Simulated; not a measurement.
Reactions of C4H5F3O2 (`CCOC(=O)C(F)(F)F`).

Program: an electronic-structure code. Geometries: PBE0-D4/def2-TZVP. ΔE: electronic, gas phase. CCSD(T)/CBS is the MP2 limit (def2-TZVPP, def2-QZVPP) plus CCSD(T) − MP2 in def2-TZVPP, frozen cores. This one scheme is used for every species. DFT in def2-TZVPP. Triplets are unrestricted, without spin–orbit coupling. def2 core potentials past Kr. For In, Se outer-core shells are correlated without core-valence functions, which leaves a few kJ/mol of doubt a bond. Scalar relativity is left out up to krypton. Each species was taken in one conformer, which may not be the lowest. Close contacts that the SMILES don't draw, and that count in the energies: F···In 2.52 Å in `[F][In]([F])[O]CC(F)(F)F`.

```
                                                                       reaction  CCSD(T)/CBS(def2) (kJ/mol)
                           `CCOC(=O)C(F)(F)F` + HCl → `O=C(Cl)C(F)(F)F` + `CCO`                          70
                           `CCOC(=O)C(F)(F)F` + CH₃OH → `CCOC(=O)OC` + `FC(F)F`                         -58
                     `CCOC(=O)C(F)(F)F` → `COC(=O)C(F)(F)F` + `[CH2]` (triplet)                         449
                      `CCOC(=O)C(F)(F)F` + `CNC` → `CN(C)C` + `COC(=O)C(F)(F)F`                          29
`CCOC(=O)C(F)(F)F` + `C[O][In]([F])[F]` → `[F][In]([F])[O]CC(F)(F)F` + `CCOC=O`                         -53
                              `CCOC(=O)C(F)(F)F` + H₂ → `COC(=O)C(F)(F)F` + CH₄                           ?
                `CCOC(=O)C(F)(F)F` + `CC(C)=O` → `CC(=O)CC(=O)C(F)(F)F` + `CCO`                           ?
                                  `CCOC(=O)C(F)(F)F` → `O=C(O)C(F)(F)F` + `C=C`                          83
       `CCOC(=O)C(F)(F)F` + `C[O][Zn][OH]` → `C[O][Zn][O]C` + `COC(=O)C(F)(F)F`                           ?
         `CCOC(=O)C(F)(F)F` + `[SiH3][SeH]` → `CC[Se][SiH3]` + `O=C(O)C(F)(F)F`                         -21
```

Problem. Fill in the missing values. (An estimate is asked.)

Solution. The calculation gave: `CCOC(=O)C(F)(F)F` + H₂ → `COC(=O)C(F)(F)F` + CH₄: -54.3 kJ/mol; `CCOC(=O)C(F)(F)F` + `CC(C)=O` → `CC(=O)CC(=O)C(F)(F)F` + `CCO`: +54.9 kJ/mol; `CCOC(=O)C(F)(F)F` + `C[O][Zn][OH]` → `C[O][Zn][O]C` + `COC(=O)C(F)(F)F`: +81.9 kJ/mol.

Largest T1 diagnostic: 0.017, for `C[O][In]([F])[F]`.

Wall times of runs on species here (2 to 15 atoms): PBE0-D4/def2-TZVPP single point (24 runs), 0.05 to 4 s each on 2 to 4 threads, plus one NVIDIA H100 GPU for 5 of the runs; MP2/def2-QZVPP single point (15 runs), 3.1 to 29 s each on 2 to 4 threads, plus one NVIDIA H100 GPU for 6 of the runs; CCSD(T)/def2-TZVPP single point (22 runs), 0.1 s to 4.8 min each on 2 to 4 threads, plus one NVIDIA H100 GPU for 6 of the runs; PBE0-D4/def2-TZVP vibrational analysis (22 runs), 0.15 s to 3.2 min each on 2 to 4 threads, plus one NVIDIA H100 GPU for 5 of the runs. They ran on various AMD EPYC, Arm Neoverse and Intel Xeon processors (where recorded). Some hosts and some GPUs were shared, so the times are rough. The program was a development build.
